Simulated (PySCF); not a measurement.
How the electrostatic solvation energy scales with the dielectric constant

System: B(OEt)(NH2)2 (C2H9BN2O, SMILES CCOB(N)N), singlet, at a GFN2-xTB geometry. Level: M062X/6-31G run with PySCF. Sums are taken with unrounded values, so a last digit can differ.

IEF-PCM at a fixed geometry gives E(solvent) - E(gas) = -7.91 kcal/mol in methanol (ε = 32.613). Other solvents: 2-propanol (ε = 19.264), tetrahydrofuran (ε = 7.4257), toluene (ε = 2.3741).

Question: Estimate the other solvents by scaling with f(ε) = (ε - 1)/(2ε + 1) (Onsager, for a dipole).

Answer: f = 0.4774 for methanol; each estimate is -7.91 × f(ε)/0.4774.
| solvent | f(ε) | estimate (kcal/mol) | IEF-PCM run (kcal/mol) |
|---|---|---|---|
| 2-propanol | 0.4621 | -7.65 | -7.61 |
| tetrahydrofuran | 0.4054 | -6.72 | -6.54 |
| toluene | 0.2390 | -3.96 | -3.64 |
The scaling leaves out higher multipoles, the cavity's shape and the solute's polarisation. Cavity and dispersion terms are in neither column.
